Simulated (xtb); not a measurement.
C8H9, charge +1, singlet, at a GFN2-xTB geometry (a state made from the parent by changing its charge); GFN1-xTB with ALPB(dmso) (xtb).

Here is a job for xtb.
```
$ xtb mol.xyz --gfn 1 --chrg 1 --alpb dmso --json

# file mol.xyz
17

C     -2.84464279     0.04649701     0.04060644
C     -1.48483725     0.02225562     0.02242319
C     -0.76721335    -1.12416684    -0.46941049
C      0.59476820    -1.13705917    -0.48473511
C      1.33864793    -0.02942992    -0.01831570
C      2.80491693    -0.04042694    -0.03932069
C      0.64740215     1.10710817     0.46627047
C     -0.71265377     1.14338300     0.49109166
H     -3.42911114    -0.79014362    -0.31122033
H     -3.38924429     0.90372228     0.40659655
H     -1.33265729    -1.97290228    -0.82446482
H      1.12585374    -2.00167110    -0.85463579
H      3.21163936    -1.01549099    -0.29212431
H      3.20888197     0.29839456     0.91641367
H      3.16210023     0.68717761    -0.77495889
H      1.22144110     1.95096191     0.82007961
H     -1.23723184     2.01098602     0.86265594
```

Problem. Write the output that xtb gives for this input, abridged.

Solution. 
```
   ID    Z sym.   atoms
    1    6 C      1-8
    2    1 H      9-17

           -------------------------------------------------
          |                Calculation Setup                |
           -------------------------------------------------

           -------------------------------------------------
          |                 G F N 1 - x T B                 |
           -------------------------------------------------

      * Solvation model:               ALPB
        Solvent                        dmso
        Parameter file                 internal GFN1-xTB/ALPB
        Dielectric constant                4.6680E+01
        Reference state                gsolv [1 M gas/solution]
        Free energy shift                  7.6243E-03 Eh       4.7843E+00 kcal/mol
        Temperature                        2.9815E+02 K
        Density                            1.1000E+00 kg/L
        Solvent mass                       7.8130E+01 g/mol
        Interaction kernel             P16
        Born radius scaling (c1)           1.7672E+00
        Born radii integrator          GBOBC
        Born offset                        0.0000E+00 a0       0.0000E+00 AA
        H-bond correction              true
        Ion screening                  false
        Surface tension                    1.0000E-05 Eh       1.5569E+01 dyn/cm
        Grid points                               230 per atom

          ...................................................
          :                      SETUP                      :
          :.................................................:
          :  # basis functions                  50          :
          :  # atomic orbitals                  50          :
          :  # shells                           34          :
          :  # electrons                        40          :
          :  # halogen bonds                     0          :
          :  max. iterations                   250          :
          :  Hamiltonian                  GFN1-xTB          :
          :  restarted?                      false          :
          :  GBSA solvation                   true          :
          :  PC potential                    false          :
          :  electronic temp.          300.0000000     K    :
          :  accuracy                    1.0000000          :
          :  -> integral cutoff          0.2500000E+02      :
          :  -> integral neglect         0.1000000E-07      :
          :  -> SCF convergence          0.1000000E-05 Eh   :
          :  -> wf. convergence          0.2000000E-04 e    :
          :  Broyden damping             0.4000000          :
          :  net charge                          1          :
          :  unpaired electrons                  0          :
          ...................................................

 iter      E             dE          RMSdq      gap      omega  full diag
   1    -21.6715345 -0.216715E+02  0.886E+00    2.32       0.0  T
   2    -21.6990616 -0.275271E-01  0.531E+00    2.13       1.0  T
   3    -21.6963504  0.271119E-02  0.700E-01    2.05       1.0  T
   4    -21.6999155 -0.356515E-02  0.246E-01    2.20       1.0  T
   5    -21.7011573 -0.124178E-02  0.725E-02    2.12       1.0  T
   6    -21.7012189 -0.615569E-04  0.106E-02    2.12       2.3  T
   7    -21.7012199 -0.106921E-05  0.302E-03    2.12       8.0  T
   8    -21.7012201 -0.130110E-06  0.617E-04    2.12      39.3  T
   9    -21.7012201 -0.721613E-09  0.249E-04    2.12      97.4  T
  10    -21.7012201 -0.230340E-09  0.332E-05    2.12     730.2  T
  11    -21.7012201 -0.714095E-12  0.154E-05    2.12    1573.1  T

   *** convergence criteria satisfied after 11 iterations ***

         :::::::::::::::::::::::::::::::::::::::::::::::::::::
         ::                     SUMMARY                     ::
         :::::::::::::::::::::::::::::::::::::::::::::::::::::
         :: total energy             -21.316992184276 Eh    ::
         :: total w/o Gsasa/hb       -21.307506398777 Eh    ::
         :: gradient norm              0.014333093144 Eh/a0 ::
         :: HOMO-LUMO gap              2.124708505947 eV    ::
         ::.................................................::
         :: SCC energy               -21.701220055188 Eh    ::
         :: -> electrostatic           0.100399016840 Eh    ::
         :: -> Gsolv                  -0.074988072720 Eh    ::
         ::    -> Gelec               -0.065502287222 Eh    ::
         ::    -> Gsasa               -0.014591519038 Eh    ::
         ::    -> Ghb                 -0.002518545466 Eh    ::
         ::    -> Gshift               0.007624279005 Eh    ::
         :: repulsion energy           0.391849915202 Eh    ::
         :: dispersion energy         -0.007622044290 Eh    ::
         :: halogen bond corr.         0.000000000000 Eh    ::
         :: add. restraining           0.000000000000 Eh    ::
         :: total charge               1.000000000000 e     ::
         :::::::::::::::::::::::::::::::::::::::::::::::::::::

           -------------------------------------------------
          |                Property Printout                |
           -------------------------------------------------

    * Orbital Energies and Occupations

         #    Occupation            Energy/Eh            Energy/eV
      -------------------------------------------------------------
         1        2.0000           -0.7382397             -20.0885
       ...           ...                  ...                  ...
         8        2.0000           -0.6228485             -16.9486
         9        2.0000           -0.6212270             -16.9044
        10        2.0000           -0.5998772             -16.3235
        11        2.0000           -0.5925391             -16.1238
        12        2.0000           -0.5853373             -15.9278
        13        2.0000           -0.5754415             -15.6586
        14        2.0000           -0.5734051             -15.6031
        15        2.0000           -0.5660602             -15.4033
        16        2.0000           -0.5459799             -14.8569
        17        2.0000           -0.5360866             -14.5877
        18        2.0000           -0.5186741             -14.1138
        19        2.0000           -0.5129665             -13.9585
        20        2.0000           -0.5077798             -13.8174 (HOMO)
        21                         -0.4296982             -11.6927 (LUMO)
        22                         -0.3192066              -8.6861
        23                         -0.3042123              -8.2780
        24                         -0.1971538              -5.3648
        25                         -0.1665596              -4.5323
        26                         -0.1605913              -4.3699
        27                         -0.1494577              -4.0669
        28                         -0.1348787              -3.6702
        29                         -0.1318927              -3.5890
        30                         -0.1091955              -2.9714
        31                         -0.0959298              -2.6104
       ...                                ...                  ...
        50                          0.6040165              16.4361
      -------------------------------------------------------------
                  HL-Gap            0.0780816 Eh            2.1247 eV
             Fermi-level           -0.4687390 Eh          -12.7550 eV

  Mulliken/CM5 charges         n(s)   n(p)   n(d)
     1C     0.07584 -0.02417   1.121  2.804  0.000
     2C     0.02400  0.00990   1.078  2.898  0.000
     3C     0.03766 -0.01637   1.093  2.870  0.000
     4C    -0.02033 -0.07476   1.069  2.952  0.000
     5C     0.11692  0.09841   1.127  2.756  0.000
     6C    -0.10446 -0.24932   1.019  3.085  0.000
     7C    -0.02137 -0.07586   1.069  2.953  0.000
     8C     0.03527 -0.01877   1.091  2.873  0.000
     9H     0.10569  0.15944   0.894  0.000  0.000
    10H     0.10577  0.15952   0.894  0.000  0.000
    11H     0.09214  0.14939   0.908  0.000  0.000
    12H     0.08880  0.14617   0.911  0.000  0.000
    13H     0.07883  0.13192   0.921  0.000  0.000
    14H     0.09700  0.14946   0.903  0.000  0.000
    15H     0.10786  0.15998   0.892  0.000  0.000
    16H     0.08852  0.14591   0.911  0.000  0.000
    17H     0.09188  0.14914   0.908  0.000  0.000

Wiberg/Mayer (AO) data.
largest (>0.10) Wiberg bond orders for each atom

 ---------------------------------------------------------------------------
     #   Z sym  total        # sym  WBO       # sym  WBO       # sym  WBO
 ---------------------------------------------------------------------------
     1   6 C    3.851 --     2 C    1.613     9 H    0.971    10 H    0.971
     2   6 C    3.990 --     1 C    1.613     3 C    1.164     8 C    1.161
     3   6 C    3.969 --     4 C    1.600     2 C    1.164    11 H    0.964
     4   6 C    3.988 --     3 C    1.600     5 C    1.292    12 H    0.963
     5   6 C    3.929 --     4 C    1.292     7 C    1.284     6 C    1.084
     6   6 C    3.974 --     5 C    1.084    13 H    0.977    14 H    0.941
                            15 H    0.920
     7   6 C    3.988 --     8 C    1.608     5 C    1.284    16 H    0.964
     8   6 C    3.971 --     7 C    1.608     2 C    1.161    17 H    0.964
     9   1 H    0.990 --     1 C    0.971
    10   1 H    0.990 --     1 C    0.971
    11   1 H    0.990 --     3 C    0.964
    12   1 H    0.991 --     4 C    0.963
    13   1 H    0.994 --     6 C    0.977
    14   1 H    0.984 --     6 C    0.941
    15   1 H    0.978 --     6 C    0.920
    16   1 H    0.990 --     7 C    0.964
    17   1 H    0.990 --     8 C    0.964
 ---------------------------------------------------------------------------

Topologies differ in total number of bonds
Writing topology from bond orders to xtbtopo.mol

 dipole moment from electron density (au)
     X       Y       Z
  -0.6791   0.0879  -0.0072  total (Debye):    1.741

           -------------------------------------------------
          | TOTAL ENERGY              -21.316992184276 Eh   |
          | GRADIENT NORM               0.014333093144 Eh/α |
          | HOMO-LUMO GAP               2.124708505947 eV   |
           -------------------------------------------------

normal termination of xtb
```
